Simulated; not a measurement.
`FCO[SiH2]F` + `C#CCOC` → `FCO[SiH3]` + `C#CCOCF`  (formal exchange of groups at the Si–F bond)

Calculated with an electronic-structure code (gas phase, PBE0-D4/def2-TZVP geometries, no zero-point term in ΔE). CCSD(T)/CBS is the MP2 limit (def2-TZVPP, def2-QZVPP) plus CCSD(T) − MP2 in def2-TZVPP, frozen cores. Functionals use def2-TZVPP. B3LYP here is the variant with VWN-RPA as its local correlation; programs differ in this. Each species was taken in one conformer, which may not be the lowest.

```json
{"level": "r2SCAN-D4", "ΔE (kJ/mol)": "186.8", "difference from CCSD(T)/CBS": "-9.1"}
{"level": "PBE0-D4", "ΔE (kJ/mol)": "182.2", "difference from CCSD(T)/CBS": "-13.7"}
{"level": "B3LYP-D4", "ΔE (kJ/mol)": "187.3", "difference from CCSD(T)/CBS": "-8.6"}
{"level": "ωB97X-V", "ΔE (kJ/mol)": "183.1", "difference from CCSD(T)/CBS": "-12.8"}
{"level": "ωB97M-V", "ΔE (kJ/mol)": "187.8", "difference from CCSD(T)/CBS": "-8.1"}
{"level": "B2PLYP", "ΔE (kJ/mol)": "192.9", "difference from CCSD(T)/CBS": "-3.0"}
{"level": "r2SCAN", "ΔE (kJ/mol)": "187.0", "difference from CCSD(T)/CBS": "-8.9"}
{"level": "B3LYP", "ΔE (kJ/mol)": "188.8", "difference from CCSD(T)/CBS": "-7.1"}
{"level": "MP2/def2-TZVPP", "ΔE (kJ/mol)": "199.1", "difference from CCSD(T)/CBS": "3.2"}
{"level": "SCS-MP2/def2-TZVPP", "ΔE (kJ/mol)": "196.2", "difference from CCSD(T)/CBS": "0.3"}
{"level": "CCSD/def2-TZVPP", "ΔE (kJ/mol)": "192.8", "difference from CCSD(T)/CBS": "-3.1"}
{"level": "HF/def2-QZVPP", "ΔE (kJ/mol)": "198.5", "difference from CCSD(T)/CBS": "2.6"}
{"level": "MP2/def2-QZVPP", "ΔE (kJ/mol)": "203.2", "difference from CCSD(T)/CBS": "7.3"}
{"level": "SCS-MP2/def2-QZVPP", "ΔE (kJ/mol)": "200.5", "difference from CCSD(T)/CBS": "4.6"}
{"level": "MP2/CBS(def2)", "ΔE (kJ/mol)": "204.7", "difference from CCSD(T)/CBS": "8.8"}
{"level": "CCSD/CBS(def2)", "ΔE (kJ/mol)": "198.4", "difference from CCSD(T)/CBS": "2.5"}
{"level": "CCSD(T)/CBS", "ΔE (kJ/mol)": "195.9", "difference from CCSD(T)/CBS": "0"}
```

Largest T1 diagnostic among the species: 0.012.

From PBE to PBE0 (25 % exact exchange), in def2-TZVPP and without D4, ΔE moves by +6.1 kJ/mol.

CCSD(T)/CBS has its own doubt, a few kJ/mol and more with outer-core shells, so smaller differences from it don't rank the levels.

Wall times of runs on species here (9 to 11 atoms): PBE0-D4/def2-TZVPP single point (4 runs), 2 to 3.3 s each; r2SCAN-D4/def2-TZVPP single point (4 runs), 3.3 to 6 s each; B97M-V/def2-TZVPP single point (3 runs), 7 to 11 s each; wB97M-V/def2-TZVPP single point (4 runs), 8 to 13 s each; PBE0-D4/def2-TZVP relaxation (4 runs), 19 to 45 s each; PBE0-D4/def2-TZVP vibrational analysis (3 runs), 88 s to 2 min each. They ran on 2 to 4 threads of Arm Neoverse V1 (where recorded). Some hosts were shared, so the times are rough. The program was a development build.
